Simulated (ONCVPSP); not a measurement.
**Fr (Z = 87): ONCV pseudisation with PBE, scalar-relativistic reference atom.**

The input file (ONCVPSP 4.0.1):

```
# ATOM AND REFERENCE CONFIGURATION
# atsym  z   nc   nv     iexc    psfile
  Fr 87.00   13    3        4      upf
#
#   n    l    f
    1    0    2.00
    2    0    2.00
    2    1    6.00
    3    0    2.00
    3    1    6.00
    3    2   10.00
    4    0    2.00
    4    1    6.00
    4    2   10.00
    4    3   14.00
    5    0    2.00
    5    1    6.00
    5    2   10.00
    6    0    2.00
    6    1    6.00
    7    0    1.00
#
# PSEUDOPOTENTIAL AND OPTIMIZATION
# lmax
    2
#
#   l,   rc,      ep,       ncon, nbas, qcut
    0    2.95    0.00    4    9    3.40
    1    2.25    0.00    4    7    3.90
    2    3.10    0.11    4    7    2.70
#
# LOCAL POTENTIAL
# lloc, lpopt,  rc(5),   dvloc0
    4    4    2.25    0.00
#
# VANDERBILT-KLEINMAN-BYLANDER PROJECTORs
# l, nproj, debl
    0    2    2.90
    1    2    0.30
    2    2    3.70
#
# MODEL CORE CHARGE
# icmod, fcfact, rcfact
    0    0.00    0.00
#
# LOG DERIVATIVE ANALYSIS
# epsh1, epsh2, depsh
   -3.00    5.00    0.02
#
# OUTPUT GRID
# rlmax, drl
    6.00    0.01
#
# TEST CONFIGURATIONS
# ncnf
    4
# nvcnf
#   n    l    f
    3
    6    0    2.00
    6    1    6.00
    7    0    0.00
#
    3
    6    0    2.00
    6    1    6.00
    7    0    0.50
#
    4
    6    0    2.00
    6    1    6.00
    7    0    0.00
    7    1    1.00
#
    3
    6    0    1.00
    6    1    6.00
    7    0    1.00
#
```

Command:

```bash
oncvpsp.x < Fr.dat > Fr.out
```

Output (shortened: citation, most of the input echo, consistency checks and plot data are left out):

```
ONCVPSP  (Optimized Norm-Conservinng Vanderbilt PSeudopotential)
scalar-relativistic version 4.0.1

#   n    l    f        energy (Ha)
    1    0    2.00    -3.7271287E+03
    2    0    2.00    -6.8182246E+02
    2    1    6.00    -5.7606115E+02
    3    0    2.00    -1.6818515E+02
    3    1    6.00    -1.3839293E+02
    3    2   10.00    -1.1038571E+02
    4    0    2.00    -4.0691539E+01
    4    1    6.00    -3.0945180E+01
    4    2   10.00    -2.0409460E+01
    4    3   14.00    -8.9731875E+00
    5    0    2.00    -8.1504675E+00
    5    1    6.00    -5.2751474E+00
    5    2   10.00    -2.1175010E+00
    6    0    2.00    -1.0457281E+00
    6    1    6.00    -4.4863360E-01
    7    0    1.00    -7.9727382E-02

Reference configufation results
  iterations    25
  all-electron total energy (Ha)   -2.42585996D+04

Begin loop to  construct optimized pseudo wave functions
and semi-local pseudopoentials for all angular momenta

Calculating optimized projector #   1

 for l=   0

    Fraction of norm inside rc  0.964883
    Optimizing pswf for qcut=   3.40 a_B^-1,  ecut=   5.79 Ha
    Residual kinetic energy error=  3.55D-05 Ha

    Energy error per electron        Cutoff
         Ha          eV             Ha
         0.01000     0.27211        1.53
         0.00100     0.02721        3.68
         0.00010     0.00272        5.29
         0.00001     0.00027       17.22

Calculating optimized projector #   2

 for l=   0

    Fraction of norm inside rc  0.062709
    Optimizing pswf for qcut=   3.40 a_B^-1,  ecut=   5.79 Ha
    Residual kinetic energy error=  4.00D-05 Ha

    Energy error per electron        Cutoff
         Ha          eV             Ha
         0.01000     0.27211        1.19
         0.00100     0.02721        3.29
         0.00010     0.00272        5.20
         0.00001     0.00027       11.08

WARNING wellstate: negative energy specified for n= 7 l=  1
WARNING scattering state with energy  0.25000000
WARNING will be used for the first projector

   Wellstate for l =  1  n =  7
     eigenvalue =   0.2500
     asymptotic potential =   0.7500
     half-point radius =  5.8299

Calculating optimized projector #   1

 for l=   1

    Fraction of norm inside rc  0.549857
    Optimizing pswf for qcut=   3.90 a_B^-1,  ecut=   7.62 Ha
    Residual kinetic energy error=  1.48D-03 Ha

    Energy error per electron        Cutoff
         Ha          eV             Ha
         0.01000     0.27211        4.87
         0.00100     0.02721        8.87
         0.00010     0.00272       25.70
         0.00001     0.00027       30.69

Calculating optimized projector #   2

 for l=   1

    Fraction of norm inside rc  0.128815
    Optimizing pswf for qcut=   3.90 a_B^-1,  ecut=   7.62 Ha
    Residual kinetic energy error=  9.21D-04 Ha

    Energy error per electron        Cutoff
         Ha          eV             Ha
         0.01000     0.27211        2.98
         0.00100     0.02721        7.47
         0.00010     0.00272       14.92
         0.00001     0.00027       28.77

   Wellstate for l =  2  n =  7
     eigenvalue =   0.1100
     asymptotic potential =   0.6100
     half-point radius = 16.8828

   Wellstate for l =  2  n = 10
     eigenvalue =   3.8100
     asymptotic potential =   4.3100
     half-point radius =  5.5161

Calculating optimized projector #   1

 for l=   2

    Fraction of norm inside rc  0.145870
    Optimizing pswf for qcut=   2.70 a_B^-1,  ecut=   3.66 Ha
    Residual kinetic energy error=  2.96D-05 Ha

    Energy error per electron        Cutoff
         Ha          eV             Ha
         0.01000     0.27211        1.55
         0.00100     0.02721        2.45
         0.00010     0.00272        3.35
         0.00001     0.00027        4.45

Calculating optimized projector #   2

 for l=   2

    Fraction of norm inside rc  0.155594
    Optimizing pswf for qcut=   2.70 a_B^-1,  ecut=   3.66 Ha
    Residual kinetic energy error=  8.05D-01 Ha

    Energy error per electron        Cutoff
         Ha          eV             Ha
         0.01000     0.27211        6.37
         0.00100     0.02721        9.56
         0.00010     0.00272       22.24
         0.00001     0.00027       26.35

Construct Vanderbilt / Kleinmman-Bylander projectors

B matrix Hermiticity error, ll=   0
   1   2    5.2586E-05

  Orthonormal projector coefficients  2.1182E+00  5.1177E-01

B matrix Hermiticity error, ll=   1
   1   2    5.1623E-05

  Orthonormal projector coefficients  2.8339E+00  7.6491E-01

B matrix Hermiticity error, ll=   2
   1   2    5.7166E-05

  Orthonormal projector coefficients  2.0105E+00  4.4922E-01

Pseudoatom total energy  -19.348413

Diagnostic tests using Vanderbilt-Kleinman-Bylander pseudopotentials
  1 or more projectors used as specified by nproj input data

   l    rcore       rmatch      e in        delta e   norm test  slope test

   0   2.9676341   3.0577379  -1.0457281   0.0000004   1.0000941   1.0000889
   0   2.9676341   3.0577379  -0.0797274   0.0000004   1.0000142   1.0000118

   1   2.2537370   2.3221654  -0.4486336  -0.0000020   1.0000598   1.0000719
   1   2.2537370   2.3221654   0.2500000   0.0000005   1.0001725   1.0001725

   2   3.1131081   3.2076288   0.1100000   0.0000008   1.0000220   1.0000220
   2   3.1131081   3.2076288   3.8100000   0.0000019   1.0001172   1.0001172

 Testing for bound ghosts
   n   l    E NL Schr. Eq   E Basis Diag.   E Cutoff

   1   0       -1.045728       -1.045728     39.89
   2   0       -0.079727       -0.063406     39.89

   2   1       -0.448636       -0.448183     43.66

   3   2       -0.008114        0.012090     26.55

 Testing for highly-localized positive-energy ghosts
       l    <radius>/rc     E Basis Diag.   E Cutoff

Test configuration 0

   n   l     f        eae           eps        diff
   1   0  2.0000-3727.12866020
   2   0  2.0000 -681.82246251
   2   1  6.0000 -576.06114820
   3   0  2.0000 -168.18515106
   3   1  6.0000 -138.39292918
   3   2 10.0000 -110.38571366
   4   0  2.0000  -40.69153879
   4   1  6.0000  -30.94518012
   4   2 10.0000  -20.40946043
   4   3 14.0000   -8.97318746
   5   0  2.0000   -8.15046751
   5   1  6.0000   -5.27514736
   5   2 10.0000   -2.11750101
   6   0  2.0000   -1.04572810   -1.04572766    4.40D-07
   6   1  6.0000   -0.44863360   -0.44863559   -1.99D-06
   7   0  1.0000   -0.07972738   -0.07972703    3.55D-07

    Total energies and differences
      AE_ref= -2.42585996D+04  AE_tst= -2.42585996D+04  dif=  0.00D+00
      PS_ref= -1.93484129D+01  PS_tst= -1.93484129D+01  dif=  3.20D-14
      PSP excitation error= -3.20D-14

Test configuration 1

   n   l     f        eae           eps        diff
   1   0  2.0000-3727.32409134
   2   0  2.0000 -682.01783622
   2   1  6.0000 -576.25650501
   3   0  2.0000 -168.38054762
   3   1  6.0000 -138.58832229
   3   2 10.0000 -110.58110836
   4   0  2.0000  -40.88690573
   4   1  6.0000  -31.14053488
   4   2 10.0000  -20.60480503
   4   3 14.0000   -9.16852902
   5   0  2.0000   -8.34564629
   5   1  6.0000   -5.47022407
   5   2 10.0000   -2.31235274
   6   0  2.0000   -1.23991364   -1.24041712   -5.03D-04
   6   1  6.0000   -0.63997185   -0.63994934    2.25D-05

    Total energies and differences
      AE_ref= -2.42585996D+04  AE_tst= -2.42584513D+04  dif=  1.48D-01
      PS_ref= -1.93484129D+01  PS_tst= -1.92001187D+01  dif=  1.48D-01
      PSP excitation error= -4.90D-06

Test configuration 2

   n   l     f        eae           eps        diff
   1   0  2.0000-3727.22023978
   2   0  2.0000 -681.91402233
   2   1  6.0000 -576.15270152
   3   0  2.0000 -168.27672063
   3   1  6.0000 -138.48449747
   3   2 10.0000 -110.47728251
   4   0  2.0000  -40.78309841
   4   1  6.0000  -31.03673531
   4   2 10.0000  -20.50101194
   4   3 14.0000   -9.06473795
   5   0  2.0000   -8.24195977
   5   1  6.0000   -5.36660207
   5   2 10.0000   -2.20887286
   6   0  2.0000   -1.13689705   -1.13708843   -1.91D-04
   6   1  6.0000   -0.53878084   -0.53877401    6.83D-06
   7   0  0.5000   -0.14720391   -0.14719934    4.58D-06

    Total energies and differences
      AE_ref= -2.42585996D+04  AE_tst= -2.42585432D+04  dif=  5.64D-02
      PS_ref= -1.93484129D+01  PS_tst= -1.92920448D+01  dif=  5.64D-02
      PSP excitation error= -3.34D-06

Test configuration 3

   n   l     f        eae           eps        diff
   1   0  2.0000-3727.18342859
   2   0  2.0000 -681.87724762
   2   1  6.0000 -576.11591103
   3   0  2.0000 -168.24000207
   3   1  6.0000 -138.44777689
   3   2 10.0000 -110.44056201
   4   0  2.0000  -40.74639883
   4   1  6.0000  -31.00003314
   4   2 10.0000  -20.46430839
   4   3 14.0000   -9.02803675
   5   0  2.0000   -8.20525668
   5   1  6.0000   -5.32986885
   5   2 10.0000   -2.17209042
   6   0  2.0000   -1.10025490   -1.10069055   -4.36D-04
   6   1  6.0000   -0.50129179   -0.50127644    1.53D-05
   7   1  1.0000   -0.04676825   -0.04676827   -1.85D-08

    Total energies and differences
      AE_ref= -2.42585996D+04  AE_tst= -2.42585406D+04  dif=  5.90D-02
      PS_ref= -1.93484129D+01  PS_tst= -1.92893783D+01  dif=  5.90D-02
      PSP excitation error=  8.98D-06

Test configuration 4

   n   l     f        eae           eps        diff
   1   0  2.0000-3727.55552944
   2   0  2.0000 -682.24652312
   2   1  6.0000 -576.48512674
   3   0  2.0000 -168.60891491
   3   1  6.0000 -138.81665944
   3   2 10.0000 -110.80939628
   4   0  2.0000  -41.11451776
   4   1  6.0000  -31.36793746
   4   2 10.0000  -20.83198665
   4   3 14.0000   -9.39558930
   5   0  2.0000   -8.56912105
   5   1  6.0000   -5.69197585
   5   2 10.0000   -2.52765260
   6   0  1.0000   -1.41137547   -1.42839733   -1.70D-02
   6   1  6.0000   -0.78066971   -0.78348705   -2.82D-03
   7   0  1.0000   -0.27794790   -0.27877515   -8.27D-04

    Total energies and differences
      AE_ref= -2.42585996D+04  AE_tst= -2.42573756D+04  dif=  1.22D+00
      PS_ref= -1.93484129D+01  PS_tst= -1.81156660D+01  dif=  1.23D+00
      PSP excitation error= -8.70D-03
```

The run took about 4.9 s on one core of a shared server CPU.
